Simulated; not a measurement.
MoCp2(C2H4) (C₁₂H₁₄Mo). Total charge 0; triplet. Geometry PBE-D4/def2-SVP; atoms count from 1.

```xyz
27

Mo   -0.122    0.017    0.162
C    -0.097   -0.188   -2.491
C    -1.350    0.191   -1.884
C    -1.808   -0.912   -1.094
C    -0.777   -1.905   -1.103
C     0.254   -1.465   -2.013
H     0.505    0.442   -3.159
H    -1.914    1.112   -2.085
H    -2.774   -0.985   -0.581
H    -0.822   -2.879   -0.598
H     1.177   -2.013   -2.242
C     1.281    0.966    1.749
C     1.299    1.858    0.630
C     2.030    1.215   -0.432
C     2.409   -0.073    0.009
C     1.915   -0.253    1.350
H     0.839    1.172    2.731
H     0.892    2.876    0.614
H     2.222    1.642   -1.424
H     2.947   -0.826   -0.581
H     2.062   -1.137    1.983
C    -1.720    0.840    1.340
C    -1.364   -0.492    1.839
H    -1.464    1.721    1.958
H    -2.688    0.971    0.822
H    -2.075   -1.324    1.681
H    -0.856   -0.571    2.818
```

In the def2 sets Mo takes a core potential; there is no spin–orbit coupling. Single mean-field runs in def2-TZVP are fitted with def2-universal-jkfit. At PBE0-D4/def2-TZVP a singlet of charge 0 lies 0.97 eV below the triplet, each at its own geometry.

**Question.** Estimate the Mulliken populations from the PBE0/def2-TZVP orbitals of the program.

**Answer.** 
```csv
atom,charge (e),spin (α − β),d electrons
Mo1,0.68,2.01,4.42
C2,-0.15,0.05,–
C3,-0.14,0.00,–
C4,-0.25,-0.05,–
C5,-0.14,0.01,–
C6,-0.15,0.05,–
H7,0.12,0.00,–
H8,0.13,0.00,–
H9,0.15,0.01,–
H10,0.13,0.00,–
H11,0.12,0.00,–
C12,-0.22,-0.03,–
C13,-0.15,0.00,–
C14,-0.15,0.03,–
C15,-0.15,0.04,–
C16,-0.14,0.00,–
H17,0.15,0.01,–
H18,0.13,0.00,–
H19,0.12,0.00,–
H20,0.12,0.00,–
H21,0.13,0.00,–
C22,-0.38,-0.09,–
C23,-0.39,-0.09,–
H24,0.11,0.01,–
H25,0.11,0.01,–
H26,0.11,0.02,–
H27,0.11,0.01,–
```
Mulliken values and Mayer orders depend strongly on the basis.

**Question.** Where does the spin sit?

**Answer.** Summed by element: Mo 2.01, C -0.08, H 0.07, of 2 unpaired in all. Largest on single atoms: Mo1 2.01, C23 -0.09, C22 -0.09.

**Question.** And the Mayer bond orders between bonded heavy atoms (over 0.3)?

**Answer.** Mo1–C3 0.35 (2.39 Å); Mo1–C4 0.36 (2.30 Å); Mo1–C5 0.35 (2.39 Å); Mo1–C12 0.34 (2.32 Å); Mo1–C13 0.35 (2.37 Å); Mo1–C16 0.35 (2.37 Å); Mo1–C22 0.80 (2.15 Å); Mo1–C23 0.80 (2.15 Å); C2–C3 1.20 (1.44 Å); C2–C6 1.42 (1.41 Å); C3–C4 1.29 (1.43 Å); C4–C5 1.29 (1.43 Å); C5–C6 1.19 (1.44 Å); C12–C13 1.28 (1.43 Å); C12–C16 1.29 (1.43 Å); C13–C14 1.21 (1.44 Å); C14–C15 1.39 (1.41 Å); C15–C16 1.20 (1.44 Å); C22–C23 1.12 (1.47 Å).
